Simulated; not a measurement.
The caesium ion Cs7+, configuration [Ar] 3d10 4s2 4p5.75 4d10 5s2 5p0.25 (fractional occupations, a model configuration).

All-electron calculation, Dirac Kohn-Sham, PW91, spin-unpolarised, spherical densities, point nucleus; open shells fill j = l - 1/2 first. Program: a radial shooting solver on a logarithmic mesh with Libxc functionals.

Energy parts (eV):
| part | energy |
|---|---|
| total | -211658.88 |
| kinetic | 225435.96 |
| electron-nucleus | -510204.68 |
| Hartree | 78299.11 |
| exchange-correlation | -5189.29 |

Orbitals (lengths in bohr, moments of r in powers of bohr; r(max) is where P^2 peaks):
orbital,occ.,eigenvalue (eV),<r>,<r^2>,r(max)
1s1/2,2,-35872.69,0.02611,0.0009249,0.01678
2s1/2,2,-5704.985,0.1117,0.01477,0.09502
2p1/2,2,-5373.166,0.09401,0.01088,0.07268
2p3/2,4,-5020.672,0.09990,0.01216,0.07766
3s1/2,2,-1260.359,0.2986,0.1020,0.2727
3p1/2,2,-1121.707,0.2886,0.09678,0.2592
3p3/2,4,-1054.115,0.3003,0.1046,0.2701
3d3/2,4,-810.3997,0.2712,0.08698,0.2185
3d5/2,6,-796.0443,0.2749,0.08922,0.2216
4s1/2,2,-311.7251,0.6915,0.5396,0.6416
4p1/2,2,-261.7522,0.7158,0.5826,0.6549
4p3/2,3.75,-247.7544,0.7424,0.6262,0.6788
4d3/2,4,-166.0785,0.8132,0.7656,0.7113
4d5/2,6,-163.6992,0.8225,0.7829,0.7192
5s1/2,2,-105.7584,1.538,2.634,1.444
5p1/2,0.25,-90.5286,1.662,3.085,1.552
5p3/2,0,-87.7323,1.711,3.269,1.602

The highest occupied level is 5p1/2 at -90.529 eV. The density falls to 0.001 e/bohr^3 at r = 2.83 bohr.

Timing: the calculation behind this needed 0.19 s of wall time on one thread (processor not recorded).
